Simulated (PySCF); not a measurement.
## Where the electron goes

C9H21O4V (singlet state).
Numbering: `[CH3:1][CH:2]([CH3:3])[O:4][V:5](=[O:6])([O:7][CH:8]([CH3:9])[CH3:10])[O:11][CH:12]([CH3:13])[CH3:14]` (hydrogens: H15, H16, H17 on C1; H18 on C2; H19, H20, H21 on C3; H22 on C8; H23, H24, H25 on C9; H26, H27, H28 on C10; H29 on C12; H30, H31, H32 on C13; H33, H34, H35 on C14)

Cartesian coordinates in Å at the PBE0-D3(BJ)/def2-SVP level; atoms count from 1:
```
atom  x, y, z in Å
C1    -3.214   -1.331    0.162
C2    -2.041   -2.150   -0.348
C3    -1.369   -2.963    0.745
O4    -1.095   -1.317   -0.986
V5    -0.089    0.022   -0.496
O6    -0.482    0.464    0.946
O7    -0.312    1.375   -1.577
C8    -0.603    2.747   -1.398
C9    -1.981    2.922   -0.785
C10    0.494    3.413   -0.584
O11    1.588   -0.461   -0.471
C12    2.639   -0.448    0.471
C13    3.898   -0.918   -0.234
C14    2.283   -1.298    1.678
H15   -2.878   -0.633    0.944
H16   -3.988   -1.986    0.589
H17   -3.663   -0.750   -0.656
H18   -2.400   -2.840   -1.135
H19   -2.073   -3.689    1.181
H20   -1.015   -2.300    1.550
H21   -0.507   -3.513    0.341
H22   -0.605    3.180   -2.415
H23   -2.741    2.412   -1.396
H24   -2.003    2.494    0.229
H25   -2.245    3.988   -0.719
H26    1.476    3.240   -1.048
H27    0.328    4.498   -0.516
H28    0.511    3.001    0.438
H29    2.786    0.598    0.805
H30    4.109   -0.284   -1.107
H31    3.772   -1.954   -0.583
H32    4.763   -0.879    0.446
H33    2.121   -2.344    1.372
H34    1.365   -0.924    2.153
H35    3.093   -1.274    2.423
```

Method used: PySCF 2.14.0, density-fitted response routines, TDDFT PBE0/def2-SVPD, vertical, gas phase, core orbitals frozen in the response.

Kohn–Sham orbitals with the atoms that hold most of them (Löwdin shares over 4%, at most four atoms; ? is withheld):

```tsv
orbital	ε (eV)	atoms
LUMO+2	-0.70	V5 62%, O6 13%, O4 6%, O7 6%
LUMO+1	-1.66	V5 68%, O6 10%, O11 7%, O7 6%
LUMO	-1.69	?
HOMO	-7.78	?
HOMO-1	-8.09	O7 24%, O4 22%, O11 7%, C8 7%
HOMO-2	-8.11	O11 24%, O7 17%, O4 17%, C12 5%
HOMO-3	-8.54	O11 15%, O4 13%, O6 12%, O7 10%
```

Question: Which atoms hold the LUMO, and with what shares?

Answer: V5 (bonded to 4 O) 68%; O6 (bonded to V) 12%; O4 (bonded to C and V) 7%; O7 (bonded to C and V) 5%. By element: vanadium 68%, oxygen 23% or more.

Question: Give the leading atoms of the HOMO.

Answer: O11 (bonded to C and V) 25%; O7 (bonded to C and V) 21%; O4 (bonded to C and V) 20%; C12 (bonded to 2 C, O and H) 6%. By element: oxygen 65% or more, carbon 6% or more.

Question: The HOMO–LUMO gap is 6.09 eV. Where does the response calculation put the lowest singlet, and from which orbitals?

Answer: S1 is at 4.51 eV (f = 0.0059), 1.59 eV below the gap, made of HOMO→LUMO (83%). Without the coupling terms of the response equations the lowest excitation would equal the gap.

For S1 the Löwdin share of vanadium is at most 6% in HOMO and 68% in LUMO (ligand-to-metal charge transfer by this measure).

Next come S2 at 4.58 eV (f 0.0076), HOMO→LUMO+1 (67%), HOMO-2→LUMO (12%), HOMO-1→LUMO+1 (11%); S3 at 4.74 eV (f 0.0004), HOMO-2→LUMO+1 (44%), HOMO-1→LUMO (42%); S4 at 4.82 eV (f 0.0023), HOMO-1→LUMO+1 (46%), HOMO-2→LUMO (43%); S5 at 4.93 eV (f 0.036), HOMO-2→LUMO (25%), HOMO-1→LUMO+1 (21%), HOMO-3→LUMO (20%).

Löwdin shares depend on the basis, the more so with diffuse functions.

Run time: the TDDFT PBE0/def2-SVPD run behind this (35 atoms in its input) took 3.3 min of wall time on 2 threads of AMD EPYC 9R14, with a peak memory of 4 GiB. The host was shared, so the time is rough.
